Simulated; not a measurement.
Reactions of C3H6F2, SMILES `CC(F)CF`.

Computed with an electronic-structure code on PBE0-D4/def2-TZVP structures; ΔE is electronic, products minus reactants. CCSD(T)/CBS is the MP2 limit (def2-TZVPP, def2-QZVPP) plus CCSD(T) − MP2 in def2-TZVPP, frozen cores. This one scheme is used for every species, atoms too. Functionals use def2-TZVPP. No spin–orbit coupling; open shells (•) take unrestricted orbitals. Spin–orbit coupling would lower the free atoms: a little for F. def2 core potentials past Kr. For In outer-core shells are correlated without core-valence functions, so the limit isn't a true one: a few kJ/mol of doubt a bond, and 10 to 20 or more in all where bonds break to atoms. One conformer a species, not always the lowest.

| reaction | PBE-D4 (kcal/mol) | ωB97M-V (kcal/mol) |
| --- | --- | --- |
| `CC(F)CF` + H₂ → `CC(C)F` + H–F | -24.1 | -24.5 |
| `CC(F)CF` + `F[C](F)F`• → `C[C](F)CF`• + trifluoromethane | -9.8 | -9.8 |
| `CC(F)CF` + H₂O → `CC(O)CF` + H–F | -0.1 | 0.1 |
| `CC(F)CF` + `[OH][InH][F]` → `[OH][In]([F])[CH2]F` + `CCF` | 2.8 | 5.5 |
| `CC(F)CF` + `C[SiH2]SS` → `C[SiH2]SSC` + `FCCF` | 1.8 | 3.5 |
| `CC(F)CF` → `CCF` + `[CH]F` | 94.3 | 90.9 |
| `CC(F)CF` + `[SiH3]`• → `C[C](F)CF`• + SiH₄ | 6.0 | 6.2 |
| `CC(F)CF` + HCl → `CC(F)CCl` + H–F | -5.2 | -4.5 |
| `CC(F)CF` + H₂ → `FCCF` + CH₄ | -11.9 | -11.9 |
| `CC(F)CF` → `C[CH]CF`• + F• | 118.6 | 117.0 |

Question: Give the CCSD(T)/CBS values in the same order. (Best estimate.)

Answer: the program gave: -27.1, -8.8, -1.1, 4.4, 3.1, 91.2, 8.4, -7.1, -11.7, 117.9 kcal/mol.

Largest T1 diagnostic: 0.018, for `[CH]F`.

Wall times of runs on species here (2 to 13 atoms): PBE-D4/def2-TZVPP single point (22 runs), 0.1 to 6 s each on 2 to 4 threads, plus one NVIDIA H100 GPU for one of the runs; PBE0-D4/def2-TZVP vibrational analysis (19 runs), 0.15 s to 3.6 min each on 2 to 4 threads, plus one NVIDIA H100 GPU for one of the runs. They ran on various AMD EPYC, Arm Neoverse and Intel Xeon processors (where recorded). Some hosts and some GPUs were shared with other jobs. The program was a development build.
